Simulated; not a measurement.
The gradient vanishes at this geometry of WH3F3.

```xyz
7

W     -0.2723     0.0000     0.0000
H      0.7151     0.0000     1.3498
H      0.7151     0.0000    -1.3498
H      1.4599     0.0000     0.0000
F     -0.2188     1.8216     0.0000
F     -2.1801     0.0000     0.0000
F     -0.2188    -1.8216     0.0000
```
Charge 0, spin multiplicity 1.

Minimum or saddle, according to PBE0/def2-TZVP with def2 ECPs, restricted?

First-order saddle, 100i cm⁻¹. Modes (cm⁻¹): 100i, 141, 186, 195, 611, 653 (the lowest ones). The lowest imaginary mode moves mainly H2, H3, H4. Stepping along it and relaxing lowers the energy by 0.59 kcal/mol: the bonds are kept, in a shape that is six-coordinate with largest angles of 165° for trans F/H and 162° for trans F/F (that point against this one: bond angles differing by up to 26°), and the point group is then Cs (minimum). Spin–orbit coupling is left out, which matters for heavy atoms.
